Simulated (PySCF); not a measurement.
Part of a log for `N(BN)C=O`: ground state, then the species with a core hole.

Computed with PySCF, delta-SCF UKS SCAN, pcX-2 on the ionised atom, pcseg-1 elsewhere, spin-free X2C. Atoms in this output count from 0. The cycles run on a coarse integration grid; for E(ground) and E(ion) the exchange–correlation energy is redone on a finer one, so they differ from the last cycle, and only they enter the binding energy.

Coordinates (Å, PBE0-D3(BJ)/def2-SVP):
```
N     -1.367866    -0.074618    -0.446428
B     -0.726356     0.181396     0.757729
N      0.718800     0.366600     0.810066
C      1.582972     0.313074    -0.244545
O      1.272576     0.097761    -1.394800
H     -0.834500    -0.138696    -1.307893
H     -2.365349    -0.208726    -0.517352
H     -1.333466     0.260881     1.799826
H      1.151861     0.556454     1.705246
H      2.646478     0.491369     0.047829
```

```
ground state, core basis on atom 0 (N), 126 functions
  cycle   1  E = -250.65007035  |g| = 8.20e-01
  cycle   2  E = -249.95091345  |g| = 1.96e+00
  cycle   3  E = -250.76150422  |g| = 3.38e-01
  cycle   4  E = -250.78541059  |g| = 1.14e-01
  cycle   5  E = -250.78803725  |g| = 2.74e-02
  cycle   6  E = -250.78822956  |g| = 8.42e-03
  cycle   7  E = -250.78824460  |g| = 4.12e-03
  cycle   8  E = -250.78824615  |g| = 9.43e-04
  cycle   9  E = -250.78824857  |g| = 1.42e-04
  E(ground) = -250.80043057 Eh
hole in N 1s of atom 0
  cycle   1  E = -235.21137209  |g| = 1.86e+00
  cycle   2  E = -234.57081245  |g| = 2.05e+00
  cycle   3  E = -235.81938555  |g| = 4.67e-01
  cycle   4  E = -235.81218760  |g| = 4.69e-01
  ...
  cycle   8  E = -235.90481886  |g| = 4.00e-03
  cycle   9  E = -235.90482774  |g| = 9.87e-04
  cycle  10  E = -235.90482744  |g| = 4.14e-04
  E(ion) = -235.91596912 Eh   <S^2> = 0.7640   hole on atom = 1.000
```

**Question.** What is the N 1s binding energy of atom 0?

**Answer.** (-235.915969 − (-250.800431)) Eh × 27.2114 eV/Eh = 405.03 eV, for the boron-bound nitrogen.

```
ground state, core basis on atom 1 (B), 126 functions
  cycle   1  E = -250.76976606  |g| = 4.88e-02
  cycle   2  E = -250.76973911  |g| = 2.40e-02
  cycle   3  E = -250.76982107  |g| = 1.65e-02
  cycle   4  E = -250.76987907  |g| = 8.83e-03
  cycle   5  E = -250.76989429  |g| = 1.30e-03
  cycle   6  E = -250.76989473  |g| = 3.39e-04
  E(ground) = -250.78524062 Eh
hole in B 1s of atom 1
  cycle   1  E = -243.15807017  |g| = 1.17e+00
  cycle   2  E = -241.01551489  |g| = 1.99e+00
  cycle   3  E = -243.00117972  |g| = 1.06e+00
  cycle   4  E = -243.50877091  |g| = 2.97e-01
  ...
  cycle  11  E = -243.55800830  |g| = 2.67e-03
  cycle  12  E = -243.55801346  |g| = 6.12e-04
  cycle  13  E = -243.55801372  |g| = 2.61e-04
  E(ion) = -243.57356073 Eh   <S^2> = 0.8051   hole on atom = 1.000
```

**Question.** What is the B 1s binding energy of atom 1?

**Answer.** (-243.573561 − (-250.785241)) Eh × 27.2114 eV/Eh = 196.24 eV, for the three-coordinate boron.

```
ground state, core basis on atom 3 (C), 126 functions
  cycle   1  E = -250.77955470  |g| = 5.63e-02
  cycle   2  E = -250.77955847  |g| = 9.83e-03
  cycle   3  E = -250.77948981  |g| = 2.10e-02
  cycle   4  E = -250.77957555  |g| = 2.81e-03
  cycle   5  E = -250.77957695  |g| = 7.13e-04
  cycle   6  E = -250.77957763  |g| = 1.72e-04
  E(ground) = -250.79396629 Eh
hole in C 1s of atom 3
  cycle   1  E = -239.42898065  |g| = 1.50e+00
  cycle   2  E = -237.21803769  |g| = 2.36e+00
  cycle   3  E = -239.56972063  |g| = 8.83e-01
  cycle   4  E = -239.86190109  |g| = 5.24e-01
  ...
  cycle  11  E = -239.97731893  |g| = 1.85e-03
  cycle  12  E = -239.97733312  |g| = 8.99e-04
  cycle  13  E = -239.97733604  |g| = 4.53e-04
  E(ion) = -239.99037997 Eh   <S^2> = 0.8075   hole on atom = 1.000
```

**Question.** What is the C 1s binding energy of atom 3?

**Answer.** (-239.990380 − (-250.793966)) Eh × 27.2114 eV/Eh = 293.98 eV, for the amide carbonyl carbon.

```
ground state, core basis on atom 2 (N), 126 functions
  cycle   1  E = -250.78774497  |g| = 7.24e-02
  cycle   2  E = -250.78772572  |g| = 1.45e-02
  cycle   3  E = -250.78765005  |g| = 2.36e-02
  cycle   4  E = -250.78776791  |g| = 1.13e-03
  cycle   5  E = -250.78776870  |g| = 3.73e-04
  E(ground) = -250.80019449 Eh
hole in N 1s of atom 2
  cycle   1  E = -235.17712393  |g| = 1.87e+00
  cycle   2  E = -234.04910049  |g| = 2.38e+00
  cycle   3  E = -235.56586175  |g| = 8.62e-01
  cycle   4  E = -235.72757817  |g| = 6.12e-01
  ...
  cycle   8  E = -235.87583001  |g| = 3.22e-03
  cycle   9  E = -235.87583584  |g| = 8.77e-04
  cycle  10  E = -235.87583531  |g| = 3.39e-04
  E(ion) = -235.88733201 Eh   <S^2> = 0.7647   hole on atom = 1.000
```

**Question.** What is the N 1s binding energy of atom 2?

**Answer.** (-235.887332 − (-250.800194)) Eh × 27.2114 eV/Eh = 405.80 eV, for the amide nitrogen.

The ground state is recomputed for each atom, because the flexible core basis sits on the ionised atom alone; energies of different blocks can't be mixed. One conformer (not necessarily the lowest) at the PBE0-D3(BJ)/def2-SVP geometry, without solvent, vibrations or thermal averaging.

The run took 26 s on x86-64 server, one thread (shared host).

Conformer computed: `[NH2:1][BH:2][NH:3][CH:4]=[O:5]`: N1–B2–N3–C4 0°, B2–N3–C4–O5 0°, H–N1–B2–N3 0°, H–N1–B2–N3 180°.
Labels such as C1 count atoms from 1, the log's own numbers from 0.
